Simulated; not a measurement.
The dipole moment down a group: B to In

One atom is swapped for its congeners: C2H4BCl `C=CBCl`; C2H4AlCl `C=[CH][AlH][Cl]`; C2H4ClGa `C=[CH][GaH][Cl]`; C2H4ClIn `C=[CH][InH][Cl]`. All are singlets with charge 0.

Shapes, held fixed at every level: PBE0-D4/def2-TZVP. Flexible molecules stand in one conformer, not always the lowest. Programs: an electronic-structure code. Values in D.

How should the dipole moment change along the series?

At wB97M-V/def2-TZVPP the dipole moment isn't monotonic: it is largest for In and smallest for Al (3.21 and 1.78 D). Every level shows the same order. For atoms past krypton def2 sets carry core potentials with scalar relativity. Relativity is left out for Ga unless named.

```csv
level,C2H4BCl,C2H4AlCl,C2H4ClGa,C2H4ClIn
PBE-D4/def2-TZVPP,1.82,1.77,2.61,3.11
r2SCAN-D4/def2-TZVPP,1.94,1.81,2.72,3.23
B3LYP-D4/def2-TZVPP,1.92,1.80,2.69,3.22
wB97M-V/def2-TZVPP,1.90,1.78,2.67,3.21
```

Timing: 16 timed runs behind this (inputs of 8 atoms) needed 2 to 21 s of wall time each (median 6 s), on 2 threads (processor not recorded). The program was a development build.
